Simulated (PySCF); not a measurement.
**Two-photon absorption: SMILES Oc1ccc(C=S)o1, C5H4O2S**

Cartesian coordinates in Å; atom numbers follow the order of the lines, from 1:
```xyz
12

O    -2.485    0.692   -0.243
C    -1.338    0.052   -0.122
C    -1.081   -1.285    0.092
C     0.326   -1.383    0.131
C     0.842   -0.116   -0.058
C     2.154    0.418   -0.119
S     3.544   -0.431    0.036
O    -0.220    0.762   -0.213
H    -2.313    1.632   -0.387
H    -1.824   -2.070    0.202
H     0.936   -2.271    0.280
H     2.175    1.508   -0.289
```

Method: TDDFT CAM-B3LYP/aug-cc-pVDZ excited states, vertical, gas phase in PySCF 2.14.0. Geometry: PBE0-D3(BJ)/def2-SVP.

(1) Give the one- and two-photon strengths of the lowest singlets.

## Answers

(1) δ for parallel linear polarisation; σ at the peak of a Lorentzian of half width 0.1 eV, single beam; Ω is circular over linear.
| state | E (eV) | f | photon λ (nm) | δ (au) | σ (GM) | Ω | main |
| --- | --- | --- | --- | --- | --- | --- | --- |
| S1 | 2.30 | 0.000 | 1078 | 0.62 | 0.00 | 1.50 | HOMO−1→LUMO 0.97 |
| S2 | 3.69 | 0.497 | 672 | 755 | 3.77 | 0.60 | HOMO→LUMO 0.97 |
| S3 | 5.10 | 0.000 | 486 | 3.57 | 0.03 | 1.50 | HOMO→LUMO+1 0.90 |
| S4 | 5.65 | 0.031 | 439 | 333 | 3.89 | 1.27 | HOMO−1→LUMO+3 0.52, HOMO−1→LUMO+1 0.35 |
| S5 | 5.77 | 0.004 | 430 | 715 | 8.71 | 0.78 | HOMO−2→LUMO 0.89 |
| S6 | 5.82 | 0.009 | 426 | 110 | 1.36 | 1.50 | HOMO→LUMO+2 0.66, HOMO→LUMO+3 0.24 |

Among these, the strongest one-photon state is S2, the strongest two-photon state S5, with a dipole change of 3.0 D (relaxed, norm of the difference vector).

Cost: the PySCF run behind this (12 atoms in its input) took 74 s (wall time) on one thread of Arm Neoverse V1. The host was shared with other jobs.
